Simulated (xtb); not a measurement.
xtb input (GFN2-xTB):

```bash
xtb mol.xyz --gfn 2 --sp --chrg -1 --uhf 0
```
mol.xyz:
```
3

N     -0.00000000    -0.00000000    -1.25788698
C     -0.00000000    -0.00000000    -0.07148933
O      0.00000000     0.00000000     1.15426811
```

Output:

```
-----------------------------------------------------------
     |                   =====================                   |
     |                           x T B                           |
     |                   =====================                   |
     |                         S. Grimme                         |
     |          Mulliken Center for Theoretical Chemistry        |
     |                    University of Bonn                     |
      -----------------------------------------------------------

   xtb is free software: you can redistribute it and/or modify it under
   the terms of the GNU Lesser General Public License as published by
   the Free Software Foundation, either version 3 of the License, or
   (at your option) any later version.

   xtb is distributed in the hope that it will be useful,
   but WITHOUT ANY WARRANTY; without even the implied warranty of
   MERCHANTABILITY or FITNESS FOR A PARTICULAR PURPOSE.  See the
   GNU Lesser General Public License for more details.

   Cite this work as:
   * C. Bannwarth, E. Caldeweyher, S. Ehlert, A. Hansen, P. Pracht,
     J. Seibert, S. Spicher, S. Grimme, WIREs Comput. Mol. Sci., 2020, 11,
     e01493. DOI: 10.1002/wcms.1493

   for GFN2-xTB:
   * C. Bannwarth, S. Ehlert and S. Grimme., J. Chem. Theory Comput., 2019,
     15, 1652-1671. DOI: 10.1021/acs.jctc.8b01176
   for GFN1-xTB:
   * S. Grimme, C. Bannwarth, P. Shushkov, J. Chem. Theory Comput., 2017,
     13, 1989-2009. DOI: 10.1021/acs.jctc.7b00118
   for GFN0-xTB:
   * P. Pracht, E. Caldeweyher, S. Ehlert, S. Grimme, ChemRxiv, 2019, preprint.
     DOI: 10.26434/chemrxiv.8326202.v1
   for GFN-FF:
   * S. Spicher and S. Grimme, Angew. Chem. Int. Ed., 2020, 59, 15665-15673.
     DOI: 10.1002/anie.202004239

   for ALPB and GBSA implicit solvation:
   * S. Ehlert, M. Stahn, S. Spicher, S. Grimme, J. Chem. Theory Comput.,
     2021, 17, 4250-4261. DOI: 10.1021/acs.jctc.1c00471

   for ddCOSMO and CPCM-X implicit solvation:
   * M. Stahn, S. Ehlert, S. Grimme, J. Phys. Chem. A,
     2023, XX, XXXX-XXXX. DOI: 10.1021/acs.jpca.3c04382

   for DFT-D4:
   * E. Caldeweyher, C. Bannwarth and S. Grimme, J. Chem. Phys., 2017,
     147, 034112. DOI: 10.1063/1.4993215
   * E. Caldeweyher, S. Ehlert, A. Hansen, H. Neugebauer, S. Spicher,
     C. Bannwarth and S. Grimme, J. Chem. Phys., 2019, 150, 154122.
     DOI: 10.1063/1.5090222
   * E. Caldeweyher, J.-M. Mewes, S. Ehlert and S. Grimme, Phys. Chem. Chem. Phys.
     2020, 22, 8499-8512. DOI: 10.1039/D0CP00502A

   for sTDA-xTB:
   * S. Grimme and C. Bannwarth, J. Chem. Phys., 2016, 145, 054103.
     DOI: 10.1063/1.4959605

   in the mass-spec context:
   * V. Asgeirsson, C. Bauer and S. Grimme, Chem. Sci., 2017, 8, 4879.
     DOI: 10.1039/c7sc00601b
   * J. Koopman and S. Grimme, ACS Omega 2019, 4, 12, 15120-15133.
     DOI: 10.1021/acsomega.9b02011

   for metadynamics refer to:
   * S. Grimme, J. Chem. Theory Comput., 2019, 155, 2847-2862
     DOI: 10.1021/acs.jctc.9b00143

   for SPH calculations refer to:
   * S. Spicher and S. Grimme, J. Chem. Theory Comput., 2021, 17, 1701-1714
     DOI: 10.1021/acs.jctc.0c01306

   for ONIOM refer to:
   * C. Plett, A. Katbashev, S. Ehlert, S. Grimme, M. Bursch,
     Phys. Chem. Chem. Phys., 2023, 25, 17860-17868. DOI: 10.1039/D3CP02178E

   for DIPRO refer to:
   * J. Kohn, N. Gildemeister, S. Grimme, D. Fazzi, A. Hansen,
     J. Chem. Phys., 2023, just accepted.

   for PTB refer to:
   * S. Grimme, M. Mueller, A. Hansen, J. Chem. Phys., 2023, 158, 124111.
     DOI: 10.1063/5.0137838

   with help from (in alphabetical order)
   P. Atkinson, C. Bannwarth, F. Bohle, G. Brandenburg, E. Caldeweyher
   M. Checinski, S. Dohm, S. Ehlert, S. Ehrlich, I. Gerasimov, C. Hölzer
   A. Katbashev, J. Kohn, J. Koopman, C. Lavigne, S. Lehtola, F. März, M. Müller,
   F. Musil, H. Neugebauer, J. Pisarek, C. Plett, P. Pracht, F. Pultar,
   J. Seibert, P. Shushkov, S. Spicher, M. Stahn, M. Steiner, T. Strunk,
   J. Stückrath, T. Rose, and J. Unsleber

   ID    Z sym.   atoms
    1    7 N      1
    2    6 C      2
    3    8 O      3

           -------------------------------------------------
          |                Calculation Setup                |
           -------------------------------------------------

           -------------------------------------------------
          |                 G F N 2 - x T B                 |
           -------------------------------------------------

        Reference                      10.1021/acs.jctc.8b01176
      * Hamiltonian:
        H0-scaling (s, p, d)           1.850000    2.230000    2.230000
        zeta-weighting                 0.500000
      * Dispersion:
        s8                             2.700000
        a1                             0.520000
        a2                             5.000000
        s9                             5.000000
      * Repulsion:
        kExp                           1.500000    1.000000
        rExp                           1.000000
      * Coulomb:
        alpha                          2.000000
        third order                    shell-resolved
        anisotropic                    true
        a3                             3.000000
        a5                             4.000000
        cn-shift                       1.200000
        cn-exp                         4.000000
        max-rad                        5.000000

          ...................................................
          :                      SETUP                      :
          :.................................................:
          :  # basis functions                  12          :
          :  # atomic orbitals                  12          :
          :  # shells                            6          :
          :  # electrons                        16          :
          :  max. iterations                   250          :
          :  Hamiltonian                  GFN2-xTB          :
          :  restarted?                      false          :
          :  GBSA solvation                  false          :
          :  PC potential                    false          :
          :  electronic temp.          300.0000000     K    :
          :  accuracy                    1.0000000          :
          :  -> integral cutoff          0.2500000E+02      :
          :  -> integral neglect         0.1000000E-07      :
          :  -> SCF convergence          0.1000000E-05 Eh   :
          :  -> wf. convergence          0.1000000E-03 e    :
          :  Broyden damping             0.4000000          :
          :  net charge                         -1          :
          :  unpaired electrons                  0          :
          ...................................................

 iter      E             dE          RMSdq      gap      omega  full diag
   1     -9.4280198 -0.942802E+01  0.853E+00    7.15       0.0  T
   2     -9.4395401 -0.115203E-01  0.440E+00    6.70       1.0  T
   3     -9.4365225  0.301762E-02  0.176E+00    6.87       1.0  T
   4     -9.4397916 -0.326911E-02  0.586E-01    6.67       1.0  T
   5     -9.4405269 -0.735243E-03  0.102E-01    6.71       1.0  T
   6     -9.4405256  0.129175E-05  0.442E-02    6.71       1.3  T
   7     -9.4405303 -0.474668E-05  0.702E-03    6.71       8.2  T
   8     -9.4405304 -0.100001E-06  0.313E-03    6.71      18.5  T
   9     -9.4405305 -0.154570E-07  0.160E-04    6.71     361.8  T
  10     -9.4405305  0.117932E-10  0.945E-05    6.71     610.9  T

   *** convergence criteria satisfied after 10 iterations ***

         #    Occupation            Energy/Eh            Energy/eV
      -------------------------------------------------------------
         1        2.0000           -0.4354804             -11.8500
         2        2.0000           -0.3577281              -9.7343
         3        2.0000           -0.2888006              -7.8587
         4        2.0000           -0.2547229              -6.9314
         5        2.0000           -0.2547229              -6.9314
         6        2.0000           -0.1564969              -4.2585
         7        2.0000           -0.1313128              -3.5732
         8        2.0000           -0.1313128              -3.5732 (HOMO)
         9                          0.1151723               3.1340 (LUMO)
        10                          0.1151723               3.1340
        11                          0.5174506              14.0805
        12                          1.4182753              38.5932
      -------------------------------------------------------------
                  HL-Gap            0.2464852 Eh            6.7072 eV
             Fermi-level           -0.0080703 Eh           -0.2196 eV

 SCC (total)                   0 d,  0 h,  0 min,  0.003 sec
 SCC setup                      ...        0 min,  0.000 sec (  4.323%)
 Dispersion                     ...        0 min,  0.000 sec (  1.496%)
 classical contributions        ...        0 min,  0.000 sec (  0.828%)
 integral evaluation            ...        0 min,  0.000 sec ( 12.120%)
 iterations                     ...        0 min,  0.002 sec ( 55.170%)
 molecular gradient             ...        0 min,  0.001 sec ( 16.599%)
 printout                       ...        0 min,  0.000 sec (  8.789%)

         :::::::::::::::::::::::::::::::::::::::::::::::::::::
         ::                     SUMMARY                     ::
         :::::::::::::::::::::::::::::::::::::::::::::::::::::
         :: total energy              -9.332003823442 Eh    ::
         :: gradient norm              0.048281912246 Eh/a0 ::
         :: HOMO-LUMO gap              6.707203459372 eV    ::
         ::.................................................::
         :: SCC energy                -9.440530459662 Eh    ::
         :: -> isotropic ES            0.198073425089 Eh    ::
         :: -> anisotropic ES          0.007780757720 Eh    ::
         :: -> anisotropic XC          0.006620349669 Eh    ::
         :: -> dispersion             -0.001018962623 Eh    ::
         :: repulsion energy           0.108526636221 Eh    ::
         :: add. restraining           0.000000000000 Eh    ::
         :: total charge              -1.000000000000 e     ::
         :::::::::::::::::::::::::::::::::::::::::::::::::::::

           -------------------------------------------------
          |                Property Printout                |
           -------------------------------------------------

    * Orbital Energies and Occupations

         #    Occupation            Energy/Eh            Energy/eV
      -------------------------------------------------------------
         1        2.0000           -0.4354804             -11.8500
         2        2.0000           -0.3577281              -9.7343
         3        2.0000           -0.2888006              -7.8587
         4        2.0000           -0.2547229              -6.9314
         5        2.0000           -0.2547229              -6.9314
         6        2.0000           -0.1564969              -4.2585
         7        2.0000           -0.1313128              -3.5732
         8        2.0000           -0.1313128              -3.5732 (HOMO)
         9                          0.1151723               3.1340 (LUMO)
        10                          0.1151723               3.1340
        11                          0.5174506              14.0805
        12                          1.4182753              38.5932
      -------------------------------------------------------------
                  HL-Gap            0.2464852 Eh            6.7072 eV
             Fermi-level           -0.0080703 Eh           -0.2196 eV

     #   Z          covCN         q      C6AA      α(0)
     1   7 N        0.911    -0.629    37.570     8.865
     2   6 C        1.766     0.233    25.794     8.212
     3   8 O        0.856    -0.605    26.231     6.867
Note: The following floating-point exceptions are signalling: IEEE_DENORMAL
normal termination of xtb

 Mol. C6AA /au·bohr⁶  :        265.221779
 Mol. C8AA /au·bohr⁸  :       6223.720819
 Mol. α(0) /au        :         23.943517

Wiberg/Mayer (AO) data.
largest (>0.10) Wiberg bond orders for each atom

 ---------------------------------------------------------------------------
     #   Z sym  total        # sym  WBO       # sym  WBO       # sym  WBO
 ---------------------------------------------------------------------------
     1   7 N    2.782 --     2 C    2.388     3 O    0.394
     2   6 C    3.933 --     1 N    2.388     3 O    1.545
     3   8 O    1.939 --     2 C    1.545     1 N    0.394
 ---------------------------------------------------------------------------

Topologies differ in total number of bonds
Writing topology from bond orders to xtbtopo.mol

molecular dipole:
                 x           y           z       tot (Debye)
 q only:        0.000       0.000       0.144
   full:        0.000      -0.000       0.477       1.212
molecular quadrupole (traceless):
                xx          xy          yy          xz          yz          zz
 q only:        3.212       0.000       3.212       0.000       0.000      -6.425
  q+dip:        3.764       0.000       3.764       0.000      -0.000      -7.527
   full:        4.403      -0.000       4.403       0.000      -0.000      -8.806

           -------------------------------------------------
          | TOTAL ENERGY               -9.332003823442 Eh   |
          | GRADIENT NORM               0.048281912246 Eh/α |
          | HOMO-LUMO GAP               6.707203459372 eV   |
           -------------------------------------------------

------------------------------------------------------------------------
------------------------------------------------------------------------
 total:
 SCF:
```
